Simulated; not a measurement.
Geometry (Å), basis STO-3G:
```xyz
3

Ge    -0.00517     0.00503     0.57294
Cl     1.21987     1.42802    -0.54085
Cl    -1.21014    -1.43748    -0.53764
```

Output of a run of the program:

```
WARN dft: RAYON_NUM_THREADS=1 ignored (pool sized by the plan → 1); use --threads N
Functional definition: HF
integrals: 0.01 GiB planned
367 factors; integrals over basis functions are off by at most 8.6e-6 eV
mean field: 0.12 GiB planned
mean field evaluation 1: about -80569.9891 eV, gradient 8.7e0 eV
mean field evaluation 2: about -80570.0154 eV, gradient 8.7e0 eV
mean field evaluation 4: about -80571.1597 eV, gradient 1.0e0 eV
mean field evaluation 8: about -80571.2020 eV, gradient 5.8e-3 eV
mean field evaluation 16: about -80571.2020 eV, gradient 5.2e-6 eV
mean field -80571.20196560 eV, -2960.9370591136 hartree, gradient 5.2e-6 eV, S^2 2.003238; 0 other end points of the search recorded, 0 dependent functions left out
24 core orbitals not correlated, not the lowest: weight in the atoms' cores, before any rotation towards them, 0.979 or more for the frozen orbitals, at most 0.010 for the correlated occupied ones
reference -80571.20196560 eV, -2960.9370591136 hartree; 10, 8 occupied and 2, 4 virtual orbitals, 367 factors
second order -0.62952712 eV of doubles, -0.00000000 eV of singles
coupled cluster: 0.04 GiB planned
cycle   1  -0.76938716 eV  change   -1.4e-1 eV  update   5.0e-2
cycle   2  -0.87223119 eV  change   -1.0e-1 eV  update   2.2e-2
cycle   3  -0.88409922 eV  change   -1.2e-2 eV  update   6.7e-3
cycle   4  -0.88530225 eV  change   -1.2e-3 eV  update   3.3e-3
cycle   5  -0.88615340 eV  change   -8.5e-4 eV  update   1.2e-3
cycle   6  -0.88605303 eV  change    1.0e-4 eV  update   4.3e-4
cycle   7  -0.88591405 eV  change    1.4e-4 eV  update   1.4e-4
cycle   8  -0.88594570 eV  change   -3.2e-5 eV  update   4.4e-5
cycle   9  -0.88594282 eV  change    2.9e-6 eV  update   1.4e-5
perturbative correction -0.02948122 eV, -0.0010834148 hartree
Total energy: -80572.11738963 eV, -2960.9707003264 hartree
```

Q: Write an input that produces this run.

A: S^2 near 2 and the 10, 8 occupied orbitals show that this is triplet GeCl2, an excited state (the ground state is a singlet). The input is not unique; one that fits is
Input:
```yaml
crystal:
  periodic: [false, false, false]
  atoms:
    - {symbol: Ge, position_ang: [-0.00516926, 0.00502527, 0.57294344]}
    - {symbol: Cl, position_ang: [1.21986904, 1.42802193, -0.54084538]}
    - {symbol: Cl, position_ang: [-1.21013866, -1.43748127, -0.53763638]}
basis:
  gaussian:
    orbitals: STO-3G
magnetization: {spin_polarized: true, initial_magnetization: 2}
correlation: {method: ccsd_t, electrons: outside_noble_gas}
```
